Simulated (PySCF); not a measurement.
Several orderings of computed values.

Species are written as SMILES; each is one conformer at its optimised geometry, gas phase, non-relativistic unless stated; the electronic structure was computed with PySCF and density fitting.

Dipoles, sizes and rotational constants follow the conformer. The torsions of the flexible species, by atom-mapped SMILES:
- `[CH2:1]=[CH:2][c:3]1[cH:4][c:5]([S:6][SiH2:7][NH2:8])[n:9][nH:10]1`: C1–C2–C3–C4 -177°, C4–C5–S6–Si7 180°, C5–S6–Si7–N8 175°, H–N8–Si7–S6 31°, H–N8–Si7–S6 176°
- `[CH2:1]=[C:2]1[CH:3]=[C:4]1[C:5]([CH3:6])([CH3:7])[CH3:8]`: C3–C4–C5–C6 121°
- `[CH:1]#[C:2][SiH2:3][C@@H:4]([SiH3:5])[SiH2:6][O:7][CH2:8][CH3:9]`: C2–Si3–C4–Si5 -66°, Si3–C4–Si6–O7 52°, C4–Si6–O7–C8 -171°, Si6–O7–C8–C9 -64°
- `[CH2:1]=[CH:2][CH2:3]/[CH:4]=[CH:5]/[CH2:6][CH:7]=[CH2:8]`: C1–C2–C3–C4 117°, C2–C3–C4–C5 117°, C4–C5–C6–C7 117°, C5–C6–C7–C8 117°
- `[O:1]=[CH:2][c:3]1[cH:4][c:5]2[nH:6][cH:7][cH:8][c:9]2[s:10]1`: O1–C2–C3–C4 180°
- `[CH3:1][C+:2]([CH3:3])[C:4]1[CH:5]=[CH:6][CH2:7][CH2:8]1`: C1–C2–C4–C5 2°
- `[CH2:1]=[CH:2][P@@:3](=[O:4])([O-:5])[C:6]([F:7])([F:8])[F:9]`: C1–C2–P3–O4 -6°, C2–P3–C6–F7 -178°
- `[CH3:1][CH2:2][CH2:3][CH2:4][CH2:5][CH2:6][C:7]#[C:8][SiH3:9]`: C1–C2–C3–C4 178°, C2–C3–C4–C5 -177°, C3–C4–C5–C6 180°, C4–C5–C6–C7 65°

The conformers of `C1=C[C@H]2CC[C@@H]1CC2` and `FC(F)OC1CCCCC1` aren't listed.

Question: Rank by HOMO–LUMO gap, lowest first (PBE0/pcSseg-1 at GFN2-xTB geometries).
A. `C=CC/C=C/CC=C`
B. `C=C1C=C1C(C)(C)C`
C. `C#C[SiH2][C@@H]([SiH3])[SiH2]OCC`
D. `FC(F)OC1CCCCC1`
E. `C=Cc1cc(S[SiH2]N)n[nH]1`
F. `C1=C[C@H]2CC[C@@H]1CC2`

Answer: E (5.03 eV), B (5.74 eV), A (6.91 eV), F (7.64 eV), C (8.03 eV), D (9.69 eV).

By how much do the two ends of that ranking differ?

By 4.66 eV, between `FC(F)OC1CCCCC1` and `C=Cc1cc(S[SiH2]N)n[nH]1`.

Question: Rank by smallest rotational constant, lowest first (GFN2-xTB).
A. `C=Cc1cc(S[SiH2]N)n[nH]1`
B. `C[C+](C)[C]1C=CCC1` [radical]
C. `C#C[SiH2][C@@H]([SiH3])[SiH2]OCC`
D. `O=Cc1sc2c(c1)[nH]cc2`
E. `C1C(=C)C=1C(C)(C)C`
F. `FC(F)(F)[P@](=O)([O-])C=C`

Answer: A (0.395 GHz), C (0.473 GHz), D (0.651 GHz), F (1.065 GHz), B (1.121 GHz), E (1.278 GHz).

Question: Rank by dipole moment, highest first (PBE0/pcSseg-1 at GFN2-xTB geometries).
A. `C#C[SiH2][C@@H]([SiH3])[SiH2]OCC`
B. `C=CC/C=C/CC=C`
C. `O=CC1=CC2=C(C=CN2)S1`
D. `C(CCCCC#C[SiH3])C`
E. `C=Cc1cc(S[SiH2]N)n[nH]1`

Answer: C (6.62 D), E (2.27 D), A (1.59 D), D (1.19 D), B (0.19 D).

Give the two extremes of that set in atomic units.

`C=CC/C=C/CC=C`: 0.07 au; `O=Cc1cc2[nH]ccc2s1`: 2.61 au.

Question: Rank by HOMO energy, lowest first (PBE0/pcSseg-1 at GFN2-xTB geometries).
A. `C=C1C=C1C(C)(C)C`
B. `O=Cc1cc2[nH]ccc2s1`
C. `C1[C@H]2CC[C@@H](C=1)CC2`
D. `O(CC)[SiH2][C@@H]([SiH2]C#C)[SiH3]`
E. `FC(F)OC1CCCCC1`
F. `C=CC1=CC(S[SiH2]N)=NN1`
G. `[SiH3]C#CCCCCCC`

Answer: E (-8.36 eV), D (-8.04 eV), G (-7.58 eV), C (-7.01 eV), B (-6.41 eV), F (-6.19 eV), A (-5.81 eV).

Cost: 10 timed runs behind this (inputs of 12 to 25 atoms) took 23 s to 2.6 min of wall time each (median 43 s), on one thread of various Arm Neoverse and Intel Xeon processors (where recorded). Some hosts were shared with other jobs, which can slow a run.
